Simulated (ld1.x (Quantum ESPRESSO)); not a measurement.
# astatine (At): excitation energies, all-electron against TM

```
Element                 : At (Z = 85)
Generator               : ld1.x (Quantum ESPRESSO) 7.5
Type                    : norm-conserving Troullier–Martins (Kleinman–Bylander form)
Functional              : Wu–Cohen
Relativity              : non-relativistic
Frozen core             : [Xe] 4f14 5d10
Valence charge          : 7
Reference configuration : 6s1 6p6
Partial waves           : 6s (bound): rc 2.05 bohr; 6p (bound): rc 1.80 bohr
Local potential         : all-electron potential smoothed inside 1.65 bohr (lloc = -1)
Core correction         : none
```

Energies are relative to the spin-unpolarised reference configuration 6s1 6p6; without spin polarisation the order of configurations can differ from experiment.

```
valence configuration  charge  ΔE all-electron (eV)  error AE − PS (meV)
              6s2 6p5       0                -8.313                 -2.4
              6s2 6p4      +1                 2.270                 +9.3
              6s2 6p3      +2                20.921                  -25
              6s1 6p5      +1                11.043                  -23
            6s2 6p4.5    +0.5                -3.982                 +9.7
              6s2 6p2      +3                48.298                  -75
              6s2 6p1      +4                84.920                  -89
```

Levels in the configuration 6s2 6p3:

| level | all-electron (eV) | pseudo (eV) |
| --- | --- | --- |
| 6s | -32.134 | -32.247 |
| 6p | -22.917 | -22.967 |

Note: ghost states, extra bound levels that the all-electron valence spectrum of the same l lacks: s at -117.6 eV, d at -24.4 eV, p at -14.9 eV. A true bound ghost makes a file unfit for plane-wave use.

Timing: the calculation behind this took 2 s (wall time) on one thread (processor not recorded).
